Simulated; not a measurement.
Reactions of `F[SiH](Cl)C#[C][GeH3]`.

Isolated molecules relaxed with PBE0-D4/def2-TZVP; ΔE leaves out vibrations. CBS: MP2 limit from def2 TZ/QZ plus the TZ coupled-cluster correction, frozen cores. This one scheme is used for every species. Functionals use def2-TZVPP. For Ge outer-core shells are correlated without core-valence functions, which leaves a few kJ/mol of doubt a bond. Scalar relativity is left out up to krypton. One conformer a species, not always the lowest.

```tsv
reaction	r2SCAN-D4 (kJ/mol)	MP2/CBS(def2) (kJ/mol)	CCSD(T)/CBS(def2) (kJ/mol)
`F[SiH](Cl)C#[C][GeH3]` + NH₃ → `[NH2][GeH3]` + `C#C[SiH](F)Cl`	24	27	25
`F[SiH](Cl)C#[C][GeH3]` + `[NH2][GeH2][Cl]` → `F[SiH](Cl)[NH][GeH2][Cl]` + `C#[C][GeH3]`	-34	-39	-40
`F[SiH](Cl)C#[C][GeH3]` + CH₃SH → `CS[SiH](F)Cl` + `C#[C][GeH3]`	-27	-27	-25
`F[SiH](Cl)C#[C][GeH3]` + `C[SiH2]C#N` → `C[SiH]([GeH3])C#N` + `C#C[SiH](F)Cl`	-2	6	2
`F[SiH](Cl)C#[C][GeH3]` + `B[CH2][GeH3]` → `F[SiH2]C#[C][GeH3]` + `B[CH](Cl)[GeH3]`	183	185	180
`F[SiH](Cl)C#[C][GeH3]` + `N#C[SiH3]` → `N#C[SiH](F)Cl` + `[SiH3]C#[C][GeH3]`	13	14	14
`F[SiH](Cl)C#[C][GeH3]` + `NB(O)Cl` → `NB(Cl)[O][GeH3]` + `C#C[SiH](F)Cl`	4	4	2
`F[SiH](Cl)C#[C][GeH3]` + `N[SiH2]F` → `N[SiH](F)Cl` + `F[SiH2]C#[C][GeH3]`	-3	-1	-2
```

Largest T1 diagnostic: 0.013, for `N#C[SiH3]`.

Wall times of runs on species here: PBE0-D4/def2-TZVP vibrational analysis (19 runs), 7.5 s to 9 min each. They ran on 2 to 4 threads of various AMD EPYC, Arm Neoverse and Intel Xeon processors (where recorded), plus one NVIDIA H100 GPU for one of the runs. Some shared hosts and GPUs; development build.
